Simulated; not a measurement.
Reactions of C2H6FIn, SMILES `C[CH](F)[InH2]`.

Isolated molecules relaxed with PBE0-D4/def2-TZVP; ΔE leaves out vibrations. CCSD(T)/CBS adds triple-zeta CCSD(T) − MP2 to the extrapolated MP2 energy (def2 sets, frozen cores). This one scheme is used for every species. def2 core potentials past Kr. For Ge, In outer-core shells are correlated without core-valence functions, which leaves a few kJ/mol of doubt a bond. Scalar relativity is left out up to krypton. Each species was taken in one conformer, which may not be the lowest.

(1) Order these by ΔE at CCSD(T)/CBS, lowest first. (Estimate.)
A. `C[CH](F)[InH2]` + `[NH2][Ge][OH]` → `C[O][Ge][NH2]` + `F[CH2][InH2]`
B. `C[CH](F)[InH2]` → `[CH]F` + `[CH3][InH2]`
C. `C[CH](F)[InH2]` + H₂ → `F[CH2][InH2]` + CH₄
D. `C[CH](F)[InH2]` + CH₄ → `C[CH](C)[InH2]` + H–F
E. `C[CH](F)[InH2]` + H–F → `F[CH](F)[InH2]` + CH₄
F. `C[CH](F)[InH2]` + `OBF` → `FB[O][InH2]` + `CCF`

Largest T1 diagnostic: 0.018, for `[CH]F`.

Answers

(1) F (-1.18 eV), C (-0.59 eV), D (-0.44 eV), E (+0.28 eV), A (+0.64 eV), B (+3.60 eV).

Wall times of runs on species here (2 to 13 atoms): PBE0-D4/def2-TZVP relaxation (14 runs), 0.15 s to 1.8 min each; PBE0-D4/def2-TZVP vibrational analysis (14 runs), 0.15 s to 10 min each. They ran on 2 to 4 threads of various Arm Neoverse and Intel Xeon processors (where recorded). Some hosts were shared with other jobs. The program was a development build.
